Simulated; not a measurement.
Reactions of B2FGaH4O (`[OH][GaH][BH]BF`).

Program: an electronic-structure code. Geometries: PBE0-D4/def2-TZVP. ΔE: electronic, gas phase. CCSD(T)/CBS adds triple-zeta CCSD(T) − MP2 to the extrapolated MP2 energy (def2 sets, frozen cores). This one scheme is used for every species, atoms too. For atomizations the MP2-based limit and the directly extrapolated one differ by several kJ/mol either way, and by 10 to 25 for some Ge, Se and Sn compounds, so smaller differences from it don't rank the levels. Open shells (•) are unrestricted, without spin–orbit coupling. Spin–orbit coupling would lower the free atoms: a little for B, F, O; clearly for Ga. Bonds to As, Ga, Se are less sure, by a few kJ/mol each and by 10 to 20 or more in all where they break to atoms, as the def2 sets lack core-valence functions. Scalar relativity is left out up to krypton. Each species was taken in one conformer, which may not be the lowest.

```csv
reaction,HF/CBS(def2) (kcal/mol),CCSD(T)/CBS(def2) (kcal/mol)
`[OH][GaH][BH]BF` → 2 B• + F• + Ga• + 4 H• + O•,543.5,728.6
`[OH][GaH][BH]BF` + `[AsH3]` → `FB[AsH2]` + `[BH2][GaH][OH]`,-4.0,-4.3
`[OH][GaH][BH]BF` + SiH₄ → `[OH][GaH][BH][SiH3]` + `BF`,0.8,0.2
`[OH][GaH][BH]BF` + CH₄ → `CBBF` + `[OH][GaH2]`,-1.9,1.7
`[OH][GaH][BH]BF` + `CC(=O)O` → `CC(=O)OBF` + `[BH2][GaH][OH]`,-33.1,-28.7
`[OH][GaH][BH]BF` + H₂ → `[BH2][GaH][OH]` + `BF`,-12.3,-5.5
`[OH][GaH][BH]BF` + `C1N[SiH2]1` → `FBC1N[SiH2]1` + `[BH2][GaH][OH]`,-9.6,-10.0
`[OH][GaH][BH]BF` + NH₃ → `NBBF` + `[OH][GaH2]`,-34.2,-31.6
`[OH][GaH][BH]BF` + `C[SeH]` → `C[Se]BF` + `[BH2][GaH][OH]`,-17.9,-19.8
`[OH][GaH][BH]BF` + H₂S → `FBS` + `[BH2][GaH][OH]`,-20.9,-20.3
```

Largest T1 diagnostic: 0.015, for `[OH][GaH][BH]BF`.

Wall-clock times of runs on species here (2 to 10 atoms): PBE0-D4/def2-TZVP relaxation (21 runs), 0.15 to 58 s each; PBE0-D4/def2-TZVP vibrational analysis (20 runs), 0.15 s to 2.1 min each. They ran on 2 to 4 threads of various AMD EPYC, Arm Neoverse and Intel Xeon processors (where recorded). Some hosts were shared, and the program was a development build.
